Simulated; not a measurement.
The nuclear charge of the einsteinium ion Es+ is varied continuously with 98 electrons held in [Rn] 5f11 7s1. Method: Dirac Kohn-Sham, BLYP, spin-unpolarised, spherical densities, finite nucleus; open shells fill j = l - 1/2 first; Fermi nuclear charge, rms radius 5.85 fm (estimated from 0.836 A^(1/3) + 0.57 fm); computed with a radial shooting solver on a logarithmic mesh with Libxc functionals. By the Hellmann-Feynman theorem dE/dZ = E(electron-nucleus)/Z, the electronic potential at the nucleus (averaged over a nucleus of fixed radius).

Z,E (hartree),E(electron-nucleus)/Z (hartree),HOMO,e(HOMO) (eV),<r> HOMO (bohr)
98.1,-33165.5294,-887.073,5f7/2,-0.153,1.388
98.2,-33254.3225,-888.790,5f7/2,-0.968,1.336
98.3,-33343.2873,-890.506,5f7/2,-1.907,1.306
98.4,-33432.4237,-892.222,5f7/2,-2.921,1.282
98.5,-33521.7319,-893.941,5f7/2,-3.993,1.262
98.6,-33611.2119,-895.661,5f7/2,-5.114,1.244
98.7,-33700.8641,-897.383,5f7/2,-6.279,1.228
98.8,-33790.6886,-899.107,5f7/2,-7.484,1.214
98.9,-33880.6856,-900.834,5f7/2,-8.725,1.200
99,-33970.8554,-902.563,7s1/2,-9.515,3.539
99.1,-34061.1983,-904.295,7s1/2,-10.263,3.487
99.2,-34151.7144,-906.029,7s1/2,-11.026,3.438
99.3,-34242.4041,-907.766,7s1/2,-11.805,3.391
99.4,-34333.2676,-909.505,7s1/2,-12.598,3.346
99.5,-34424.3053,-911.248,7s1/2,-13.405,3.303
99.6,-34515.5173,-912.993,7s1/2,-14.225,3.261
99.7,-34606.9040,-914.741,7s1/2,-15.059,3.222
99.8,-34698.4657,-916.493,7s1/2,-15.906,3.184
99.9,-34790.2026,-918.247,7s1/2,-16.766,3.147
100,-34882.1152,-920.004,7s1/2,-17.638,3.112

The central difference of E at Z = 99 is -902.563 hartree, to compare with the third column; the second derivative is -17.3 hartree. No converged solution with all levels bound was reached at Z = 98.

Timing: 21 timed runs behind this (1 unconverged or failed) lasted 0.2 to 1.1 s of wall time each (median 0.2 s), on one thread (processor not recorded).
